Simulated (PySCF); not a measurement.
Ground-state electric properties of a mixed set of molecules.

All values: PBE0/def2-SVPD (PySCF) at GFN2-xTB geometries, gas phase, one conformer each. Core orbitals are frozen in the response; Δα² is half the sum of the squared differences of the principal polarisabilities.

Question: Rank by mean static polarisability, highest first.
A. `CC[C@@H]1C=CCC1`
B. `CCC#CCCC`
C. `C[C@@H]1[C@H]2CCC[C@@H]12`
D. `C=C(C)C1CCC1`
E. `C=C(Cl)O/C=C/OC=O`
F. `C=CCCCC=C`

Answer: E (14.16 Å³), F (13.00 Å³), B (12.60 Å³), D (12.02 Å³), A (11.71 Å³), C (11.46 Å³).

Question: Rank by HOMO–LUMO gap, highest first.
A. `C[C@@H]1[C@H]2CCC[C@@H]12`
B. `CCC#CCCC`
C. `N#C[SiH2]n1cccc1`
D. `C=CCCCC=C`
E. `CC[C@@H]1C=CCC1`
F. `C=C(Cl)O/C=C/OC=O`

Answer: A (8.39 eV), B (7.81 eV), D (7.54 eV), E (7.36 eV), F (5.90 eV), C (5.61 eV).

Question: Rank by dipole moment, lowest first.
A. `[CH2:1]=[C:2]([Cl:3])[O:4]/[CH:5]=[CH:6]/[O:7][CH:8]=[O:9]` with C1–C2–O4–C5 -161°, C2–O4–C5–C6 -175°, C5–C6–O7–C8 -179°, C6–O7–C8–O9 0°
B. `[CH2:1]=[C:2]([CH3:3])[CH:4]1[CH2:5][CH2:6][CH2:7]1` with C1–C2–C4–C5 -124°, C2–C4–C5–C6 139°, C4–C5–C6–C7 -15°, C5–C6–C7–C4 15°, C2–C4–C7–C6 -137°
C. `[N:1]#[C:2][SiH2:3][n:4]1[cH:5][cH:6][cH:7][cH:8]1` with C2–Si3–N4–C5 83°
D. `[CH2:1]=[CH:2][CH2:3][CH2:4][CH2:5][CH:6]=[CH2:7]` with C1–C2–C3–C4 -119°, C2–C3–C4–C5 -179°, C3–C4–C5–C6 -179°, C4–C5–C6–C7 -119° (1,6-heptadiene)

Answer: D (0.14 D), B (0.59 D), A (1.91 D), C (3.33 D).

All values together:

```
                   SMILES   formula  μ (D)  HOMO (eV)  LUMO (eV)  α (Å³)  Δα (Å³)  electrons  α per electron (Å³)
                 CCC#CCCC     C7H12   0.17      -7.11       0.71   12.60     5.74         54                0.233
C[C@@H]1[C@H]2CCC[C@@H]12     C7H12   0.08      -7.51       0.88   11.46     2.37         54                0.212
         N#C[SiH2]n1cccc1  C5H6N2Si   3.33      -6.66      -1.05   13.21     4.65         64                0.206
             C=C(C)C1CCC1     C7H12   0.59      -7.00       0.48   12.02     3.58         54                0.223
                C=CCCCC=C     C7H12   0.14      -7.30       0.23   13.00     7.28         54                0.241
          CC[C@@H]1C=CCC1     C7H12   0.17      -6.87       0.50   11.71     2.45         54                0.217
        C=C(Cl)O/C=C/OC=O  C5H5ClO3   1.91      -6.77      -0.88   14.16    11.54         76                0.186
```

Conformers: `[CH3:1][CH2:2][C:3]#[C:4][CH2:5][CH2:6][CH3:7]` with C4–C5–C6–C7 65°; `[CH3:1][C@@H:2]1[C@H:3]2[CH2:4][CH2:5][CH2:6][C@@H:7]12` with C1–C2–C3–C4 155°, C2–C3–C4–C5 48°, C3–C4–C5–C6 27°, C4–C5–C6–C7 -27°; `[N:1]#[C:2][SiH2:3][n:4]1[cH:5][cH:6][cH:7][cH:8]1` with C2–Si3–N4–C5 83°; `[CH2:1]=[C:2]([CH3:3])[CH:4]1[CH2:5][CH2:6][CH2:7]1` with C1–C2–C4–C5 -124°, C2–C4–C5–C6 139°, C4–C5–C6–C7 -15°, C5–C6–C7–C4 15°, C2–C4–C7–C6 -137°; `[CH2:1]=[CH:2][CH2:3][CH2:4][CH2:5][CH:6]=[CH2:7]` with C1–C2–C3–C4 -119°, C2–C3–C4–C5 -179°, C3–C4–C5–C6 -179°, C4–C5–C6–C7 -119°; `[CH3:1][CH2:2][C@@H:3]1[CH:4]=[CH:5][CH2:6][CH2:7]1` with C1–C2–C3–C4 56°, C2–C3–C4–C5 -115°, C4–C5–C6–C7 -8°, C5–C6–C7–C3 12°, C2–C3–C7–C6 109°; `[CH2:1]=[C:2]([Cl:3])[O:4]/[CH:5]=[CH:6]/[O:7][CH:8]=[O:9]` with C1–C2–O4–C5 -161°, C2–O4–C5–C6 -175°, C5–C6–O7–C8 -179°, C6–O7–C8–O9 0°.

How closely does the mean polarisability follow the number of electrons in this set?

The correlation coefficient is 0.84; α per electron runs from 0.186 to 0.241 Å³.

Time and hardware: 7 timed runs behind this (TDDFT PBE0/def2-SVPD; inputs of 14 to 19 atoms) took 37 to 93 s of wall time each (median 45 s), on one thread of various Arm Neoverse and Intel Xeon processors (where recorded). Some hosts were shared, so the times are rough.
